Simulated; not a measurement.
At25+, 60 electrons, occupied as [Kr] 4d10 4f14. All-electron calculation, Dirac Kohn-Sham, LDA (Slater exchange, Perdew-Wang correlation), spin-unpolarised, spherical densities, finite nucleus; Fermi nuclear charge, rms radius 5.5391 fm. Program: a radial shooting solver on a logarithmic mesh with Libxc functionals.

Normalised radial functions P(r) = r R(r) (large component), r in bohr:

r           4s1/2    4d3/2    5s1/2
0.002501   0.4045   0.0008   0.2215
0.002842   0.4307   0.0010   0.2358
0.003256   0.4574   0.0014   0.2504
0.003701   0.4807   0.0019   0.2631
0.004207   0.5010   0.0026   0.2742
0.004819   0.5179   0.0036   0.2834
0.005477   0.5277   0.0050   0.2887
0.006225   0.5299   0.0067   0.2897
0.007132   0.5214   0.0094   0.2850
0.008106   0.5011   0.0127   0.2737
0.009213   0.4664   0.0174   0.2545
0.01056    0.4112   0.0241   0.2241
0.012      0.3401   0.0327   0.1849
0.01363    0.2491   0.0442   0.1348
0.01562    0.1301   0.0607   0.0693
0.01775   -0.0015   0.0814  -0.0030
0.02018   -0.1488   0.1086  -0.0838
0.02312   -0.3156   0.1463  -0.1751
0.02628   -0.4727   0.1919  -0.2609
0.02986   -0.6170   0.2492  -0.3392
0.03421   -0.7388   0.3246  -0.4046
0.03889   -0.8048   0.4102  -0.4387
0.04455   -0.8024   0.5166  -0.4343
0.05063   -0.7155   0.6290  -0.3829
0.05755   -0.5377   0.7485  -0.2810
0.06593   -0.2523   0.8740  -0.1200
0.07494    0.0878   0.9778   0.0694
0.08517    0.4597   1.0509   0.2731
0.09758    0.8294   1.0730   0.4694
0.1109     1.0848   1.0201   0.5949
0.126      1.1843   0.8777   0.6248
0.1444     1.0655   0.6171   0.5228
0.1641     0.7272   0.2721   0.2976
0.1865     0.2004  -0.1494  -0.0249
0.2137    -0.4786  -0.6386  -0.4063
0.2429    -1.1133  -1.0833  -0.7137
0.2761    -1.6248  -1.4542  -0.8818
0.3163    -1.9337  -1.7117  -0.8356
0.3595    -1.9668  -1.7946  -0.5622
0.4086    -1.7772  -1.7212  -0.1072
0.4681    -1.4154  -1.5021   0.4716
0.532     -1.0215  -1.2118   0.9801
0.6095    -0.6384  -0.8756   1.3541
0.6927    -0.3619  -0.5841   1.4773
0.7873    -0.1795  -0.3503   1.3757
0.902     -0.0724  -0.1784   1.0903
1.025     -0.0260  -0.0822   0.7566
1.165     -0.0077  -0.0324   0.4526
1.335     -0.0017  -0.0100   0.2200
1.517     -0.0003  -0.0027   0.0930
1.724     0.0000  -0.0006   0.0324
1.976     0.0000  -0.0001   0.0083
2.245     0.0000  0.0000   0.0018

4s1/2: eigenvalue -1624.2 eV, 3 radial nodes at r = 0.0177, 0.0726, 0.194 bohr, <r> = 0.361 bohr, 90 % of the charge inside 0.516 bohr. 4d3/2: eigenvalue -1129.9 eV, 1 radial node at r = 0.179 bohr, <r> = 0.392 bohr, 90 % of the charge inside 0.581 bohr. 5s1/2 (empty): eigenvalue -752.44 eV, 4 radial nodes at r = 0.0177, 0.0716, 0.185, 0.419 bohr, <r> = 0.707 bohr, 90 % of the charge inside 0.986 bohr.

Timing: the calculation behind this took 0.16 s of wall time on one thread (processor not recorded).
